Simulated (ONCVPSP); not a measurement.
Building the ONCV potential for tungsten (W) (LDA (Perdew-Wang 92), scalar-relativistic).

| Item | Value |
| --- | --- |
| Element | W |
| Generator | ONCVPSP 4.0.1 |
| Type | optimised norm-conserving Vanderbilt (ONCV) |
| Functional | LDA (Perdew-Wang 92) |
| Relativity | scalar-relativistic |
| Frozen core | [Kr] 4d10 4f14 |
| Valence charge | 14 |
| Reference configuration | 5s2 5p6 5d4 6s1 (charge +1) |
| Partial waves | 5s+6s: rc 1.45 bohr, ncon 5, nbas 10, qcut 10.8 1/bohr, 2 projectors; 5p: rc 1.60 bohr, ncon 5, nbas 9, qcut 7 1/bohr, 1 projector; 5d: rc 2.75 bohr, ncon 3, nbas 8, qcut 6.2 1/bohr, 2 projectors, debl 2.3 Ha |
| Local potential | polynomial inside 1.25 bohr (lpopt 3, dvloc0 6 Ha) |
| Core correction | Teter function, fcfact 3.25, rcfact 1.2 |

**Question.** Is a potential produced?

**Answer.** No. ONCVPSP 4.0.1 stopped with "ERROR pspot: first pseudo wave function has node, program will stop": the optimised pseudo-wave of the first projector has a node, so the radial equation cannot be inverted for a potential. It happened in the s channel.

The ONCVPSP run behind this lasted 0.41 s of wall time on one thread (processor not recorded).
